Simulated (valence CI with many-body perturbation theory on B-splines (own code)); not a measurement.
**Which ion has this spectrum?**

A relativistic CI+MBPT calculation for an atom or ion with 21 electrons gives these levels (× 10³ cm⁻¹):

| J | Parity | E | g |
| --- | --- | --- | --- |
| 3/2 | even | 0.00 | 0.75 |
| 5/2 | even | 2572.7 | 1.05 |
| 3/2 | even | 2644.6 | 1.13 |
| 9/2 | even | 2667.6 | 1.00 |
| 7/2 | even | 2688.2 | 1.01 |
| 1/2 | even | 2709.2 | 1.74 |
| 5/2 | even | 3019.7 | 1.17 |
| 7/2 | even | 5240.8 | 1.13 |
| 9/2 | even | 5293.6 | 1.11 |
| 3/2 | even | 5374.0 | 1.07 |
| 11/2 | even | 5392.9 | 1.07 |
| 1/2 | even | 5408.3 | 1.55 |
| 5/2 | even | 5411.5 | 1.32 |
| 7/2 | even | 5518.4 | 1.06 |

The energies are calculated, and their last digits are not significant.

Q: Which is it?
A. Es78+
B. Fm79+
C. Rf83+
D. No81+

A: D. No81+, ground level (3d3/2^3) J=3/2.

Timing: the run behind this needed 13 s of wall time on one thread of Intel Xeon at 2.3 GHz. The host was shared, so the time is rough.
